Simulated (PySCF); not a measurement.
1,4-dioxane (C₄H₈O₂), SMILES C1COCCO1, in the twist-boat conformation (D₂, no centre of inversion), not the lower-energy chair that the real molecule takes.

The structure is a stationary point at PBE0-D3(BJ)/def2-SVP. The values are those of a single conformer.

These are ωB97X/def2-TZVP (PySCF) values and carry that method's errors.

The molecule is in vacuum.

Computed frontier levels, gap, dipole moment and polarisability:
highest occupied level: -9.58 eV
lowest empty level: 3.28 eV
orbital gap: 12.86 eV
dipole moment: 0.000 e·Å
quadrupole, principal values (traceless, Buckingham form, about the centre of nuclear charge): -10.08, 1.33, 8.75 D·Å
mean static polarisability: 52.9 bohr³ (7.84 Å³)
polarisability, principal values: 49.4, 49.4, 59.9 bohr³
